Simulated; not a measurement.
Reactions of `FC[SiH2]CI`.

Computed with an electronic-structure code on PBE0-D4/def2-TZVP structures; ΔE is electronic, products minus reactants. CCSD(T)/CBS is the MP2 limit (def2-TZVPP, def2-QZVPP) plus CCSD(T) − MP2 in def2-TZVPP, frozen cores. This one scheme is used for every species. DFT in def2-TZVPP. def2 core potentials past Kr. For I, In outer-core shells are correlated without core-valence functions, which leaves a few kJ/mol of doubt a bond. One conformer a species, not always the lowest.

```json
{"reaction": "`FC[SiH2]CI` + H–F → `FC[SiH2]F` + `CI`", "CCSD/CBS(def2) (kJ/mol)": "-129", "MP2/CBS(def2) (kJ/mol)": "-121", "B2PLYP (kJ/mol)": "-140", "PBE0-D4 (kJ/mol)": "-121"}
{"reaction": "`FC[SiH2]CI` + `O[SiH3]` → `FC[SiH2]O[SiH3]` + `CI`", "CCSD/CBS(def2) (kJ/mol)": "-112", "MP2/CBS(def2) (kJ/mol)": "-106", "B2PLYP (kJ/mol)": "-116", "PBE0-D4 (kJ/mol)": "-103"}
{"reaction": "`FC[SiH2]CI` + H–F → `FCI` + `FC[SiH3]`", "CCSD/CBS(def2) (kJ/mol)": "107", "MP2/CBS(def2) (kJ/mol)": "123", "B2PLYP (kJ/mol)": "88", "PBE0-D4 (kJ/mol)": "96"}
{"reaction": "`FC[SiH2]CI` + `CO[SiH3]` → `CO[SiH2]CF` + `[SiH3]CI`", "CCSD/CBS(def2) (kJ/mol)": "-2", "MP2/CBS(def2) (kJ/mol)": "0", "B2PLYP (kJ/mol)": "-3", "PBE0-D4 (kJ/mol)": "-2"}
{"reaction": "`FC[SiH2]CI` + `CCO` → `CC(O)CF` + `[SiH3]CI`", "CCSD/CBS(def2) (kJ/mol)": "-11", "MP2/CBS(def2) (kJ/mol)": "-10", "B2PLYP (kJ/mol)": "-9", "PBE0-D4 (kJ/mol)": "-8"}
{"reaction": "`FC[SiH2]CI` + `BS` → `FC[SiH2]BS` + `CI`", "CCSD/CBS(def2) (kJ/mol)": "17", "MP2/CBS(def2) (kJ/mol)": "24", "B2PLYP (kJ/mol)": "14", "PBE0-D4 (kJ/mol)": "8"}
{"reaction": "`FC[SiH2]CI` + `[F][InH2]` → `[F][InH][CH2]I` + `FC[SiH3]`", "CCSD/CBS(def2) (kJ/mol)": "11", "MP2/CBS(def2) (kJ/mol)": "7", "B2PLYP (kJ/mol)": "12", "PBE0-D4 (kJ/mol)": "20"}
```

Question: Give the CCSD(T)/CBS values in the same order. (An estimate is asked.)

Answer: the program gave: -124, -108, 109, -2, -11, 17, 10 kJ/mol.

Largest T1 diagnostic: 0.016, for `[F][InH2]`.

Wall times of runs on species here (2 to 12 atoms): PBE0-D4/def2-TZVPP single point (17 runs), 0.15 to 5.5 s each on 2 to 4 threads; MP2/def2-QZVPP single point (13 runs), 3.4 to 39 s each on 2 to 4 threads, plus one NVIDIA H100 GPU for one of the runs; CCSD(T)/def2-QZVPP single point (4 runs), 0.75 to 63 s each on 2 to 4 threads; PBE0-D4/def2-TZVP vibrational analysis (13 runs), 1.2 s to 3.4 min each on 2 to 4 threads. They ran on various AMD EPYC, Arm Neoverse and Intel Xeon processors (where recorded). Some hosts and some GPUs were shared, so the times are rough. The program was a development build.
